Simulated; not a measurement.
Reactions of C$_{3}$H$_{10}$AlNO (`C[O][AlH][N](C)C`).

Isolated molecules relaxed with PBE0-D4/def2-TZVP; ΔE leaves out vibrations. CCSD(T)/CBS is the MP2 limit (def2-TZVPP, def2-QZVPP) plus CCSD(T) − MP2 in def2-TZVPP, frozen cores. This one scheme is used for every species. For Br outer-core shells are correlated without core-valence functions, which leaves a few kJ/mol of doubt a bond. Scalar relativity is left out up to krypton. One conformer a species, not always the lowest.

| reaction | CCSD/CBS(def2) (kJ/mol) |
| --- | --- |
| `C[O][AlH][N](C)C` + H₂S → `C[N](C)[AlH][SH]` + CH₃OH | 19 |
| `C[O][AlH][N](C)C` + NH₃ → `C[N](C)[AlH][NH2]` + CH₃OH | 46 |
| `C[O][AlH][N](C)C` + HBr → `C[O][AlH][Br]` + `CNC` | -85 |
| `C[O][AlH][N](C)C` → `C[N](C)[AlH2]` + `C=O` | 239 |
| `C[O][AlH][N](C)C` → `C[O][AlH2]` + `C=NC` | 202 |
| `C[O][AlH][N](C)C` + HCl → `C[N](C)[AlH][Cl]` + CH₃OH | -39 |
| `C[O][AlH][N](C)C` + H₂O → `C[N](C)[AlH][OH]` + CH₃OH | -1 |
| `C[O][AlH][N](C)C` + H–F → `C[N](C)[AlH][F]` + CH₃OH | -57 |
| `C[O][AlH][N](C)C` + `[SiH3]S` → `C[O][AlH][SiH2]S` + `CNC` | 83 |
| `C[O][AlH][N](C)C` + H–F → `C[O][AlH][F]` + `CNC` | -104 |

**Question.** Give the CCSD(T)/CBS values in the same order. (Best estimate.)

**Answer.** Computed: 17, 46, -83, 238, 202, -39, -1, -56, 82, -100 kJ/mol.

Largest T1 diagnostic: 0.015, for `C=O`.

Wall-clock times of runs on species here: PBE0-D4/def2-TZVP vibrational analysis (21 runs), 0.8 s to 5.2 min each. They ran on 2 to 4 threads of various AMD EPYC, Arm Neoverse and Intel Xeon processors (where recorded), plus one NVIDIA H100 GPU for one of the runs. Some shared hosts and GPUs; development build.
